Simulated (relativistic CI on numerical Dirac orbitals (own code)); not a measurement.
## Slater and spin-orbit integrals, Po LVIII

Computed by Dirac-Coulomb-Breit CI, KLI orbitals optimised for each configuration, QED by a radiative potential, unscaled Slater integrals (own radial code, finite nucleus).

Slater integrals F^k, G^k are unscaled and averaged over j, outside the closed core [Ne]; ζ comes from projecting the Hamiltonian with its Breit term on Σ l·s of the shell.

- 3s2 3p6 3d9: ζ(3d) = 395970 cm⁻¹; <r>(3d) = 0.1488, <r^2>(3d) = 0.02572 (bohr units).
- 3s2 3p5 3d10: ζ(3p) = 3.137e+06 cm⁻¹; <r>(3p) = 0.1644, <r^2>(3p) = 0.03144 (bohr units).
- 3s2 3p6 3d8 4s: F^2(3d,3d) = 688310, F^4(3d,3d) = 444230, ζ(3d) = 400900, G^2(3d,4s) = 74384 cm⁻¹; <r>(3d) = 0.1481, <r^2>(3d) = 0.02546, <r>(4s) = 0.3195, <r^2>(4s) = 0.1151 (bohr units).

**Question.** Give the Racah parameters of the d shell in 3s2 3p6 3d8 4s.

**Answer.** B = F²/49 − 5F⁴/441 = 9011 cm⁻¹ and C = 35F⁴/441 = 35256 cm⁻¹.

Averages of the first 10 configurations, taken without configuration mixing, which lowers the lowest level and can move excited configurations by several eV; other configurations of the list can lie among them:

```tsv
Configuration	Parity	States	Average energy above the lowest level (eV)
3s2 3p6 3d9	even	10	49.5
3s2 3p5 3d10	odd	6	774.9
3s 3p6 3d10	even	2	1458.7
3s2 3p6 3d8 4s	even	90	2330.6
3s2 3p6 3d8 4p	odd	270	2589.3
3s2 3p4 3d10 4s	even	30	3769.6
3s2 3p6 3d8 4d	even	450	2861.4
3s2 3p4 3d10 4p	odd	90	4029.0
3s2 3p5 3d9 4s	odd	120	3045.3
3s2 3p6 3d8 4f	odd	630	3069.1
```

Cost: the calculation behind this took 0.79 s of wall time on one thread (processor not recorded).
